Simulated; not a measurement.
Isoelectronic series with 15 electrons, all held in the configuration [Ne] 3s2 3p3, which need not be the ground one along the series. Method: scalar-relativistic Kohn-Sham, BLYP, spin-polarised, spherical densities, finite nucleus; open shells are filled with parallel spins first (spin-orbit coupling, left out, can overturn this in heavy ions); Fermi nuclear charge, rms radius of each element as measured or else 0.836 A^(1/3) + 0.57 fm; computed with a radial shooting solver on a logarithmic mesh with Libxc functionals. Total energies (hartree) and orbital eigenvalues (hartree) (* marks an orbital that is empty in some or all of the ions):

ion,E (hartree),3d up*,3p down*,3p up,3s down
Pd31+,-4318.61431,-62.38177,-66.92469,-67.65795,-71.01661
In34+,-4957.89994,-74.19198,-79.30100,-80.09661,-84.04048
Te37+,-5645.30429,-87.02039,-92.75144,-93.60963,-98.23584
Cs40+,-6381.9193,-100.8700,-107.2875,-108.2085,-113.6316
Ce43+,-7168.9364,-115.7442,-122.9215,-123.9057,-130.2598
Pm46+,-8007.6746,-131.6468,-139.6670,-140.7147,-148.1563
Gd49+,-8899.5600,-148.5817,-157.5383,-158.6501,-167.3606
Ho52+,-9846.2707,-166.5533,-176.5511,-177.7272,-187.9183
Yb55+,-10849.5233,-185.5663,-196.7217,-197.9627,-209.8781
Ta58+,-11911.3531,-205.6257,-218.0679,-219.3743,-233.2966
Os61+,-13033.9050,-226.7366,-240.6086,-241.9809,-258.2355
Au64+,-14219.6755,-248.9045,-264.3636,-265.8026,-284.7654
Pb67+,-15471.3008,-272.1355,-289.3542,-290.8606,-312.9638
At70+,-16791.9217,-296.4355,-315.6030,-317.1775,-342.9209
Ra73+,-18184.5066,-321.8111,-343.1341,-344.7775,-374.7293
Pa76+,-19653.8845,-348.2686,-371.9723,-373.6855,-408.5206
Pu79+,-21202.8826,-375.8156,-402.1451,-403.9292,-444.3968
Bk82+,-22838.8777,-404.4582,-433.6794,-435.5355,-482.5530
Fm85+,-24565.2500,-434.2050,-466.6066,-468.5359,-523.1171

Timing: 19 timed runs behind this took 0.11 to 0.24 s of wall time each (median 0.12 s), on one thread (processor not recorded).
